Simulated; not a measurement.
Species: the neptunium ion Np4+. Configuration: [Rn] 5f3.

All-electron calculation, Dirac Kohn-Sham, PBE, spin-unpolarised, spherical densities, point nucleus; open shells fill j = l - 1/2 first. Program: a radial shooting solver on a logarithmic mesh with Libxc functionals.

Energy parts (hartree):
part                       energy
total                 -28876.8648
kinetic                35661.9264
electron-nucleus      -74671.2013
Hartree                10619.5772
exchange-correlation    -487.1671

Orbitals (lengths in bohr, moments of r in powers of bohr):
orbital  occ.  eigenvalue (hartree)       <r^4>
1s1/2       2             -4372.349   1.843e-07
2s1/2       2             -821.0804  0.00002489
2p1/2       2             -791.8075  0.00001422
2p3/2       4             -643.2630  0.00002735
3s1/2       2             -209.0932   0.0008853
3p1/2       2             -195.8413   0.0007504
3p3/2       4             -161.5142    0.001208
3d3/2       4             -140.7244   0.0007628
3d5/2       6             -133.8072   0.0008737
4s1/2       2             -54.72011     0.01788
4p1/2       2             -48.74027     0.01818
4p3/2       4             -39.74087     0.02800
4d3/2       4             -30.27692     0.02921
4d5/2       6             -28.62853     0.03290
4f5/2       6             -16.18720     0.03446
4f7/2       8             -15.75354     0.03650
5s1/2       2             -13.34921      0.3183
5p1/2       2             -11.01131      0.3810
5p3/2       4              -8.84971      0.5904
5d3/2       4              -5.43329      0.9821
5d5/2       6              -5.11022       1.117
5f5/2       3              -1.53086       6.759
5f7/2       0              -1.49047       7.348
6s1/2       2              -3.17659       6.966
6p1/2       2              -2.47314       10.51
6p3/2       4              -2.08264       16.81

The highest occupied level is 5f5/2 at -41.657 eV. Summed over all electrons, <r^2> = 47.10 bohr^2, which gives a Langevin (diamagnetic) susceptibility term of -37.3 x 10^-6 cm^3/mol. For comparison, the ionisation energy in NIST's Atomic Spectra Database is 48 eV (theoretical). In exact Kohn-Sham theory the highest level is minus the ionisation energy, but local and semilocal functionals leave it too shallow, through self-interaction and a potential that decays too fast; potentials with the right tail come closer.

Beside tabulated values, note that spin-unpolarised runs miss the spin-polarisation part of the exchange energy of open shells.

Cost: the run behind this took 0.18 s of wall time on one thread (processor not recorded).
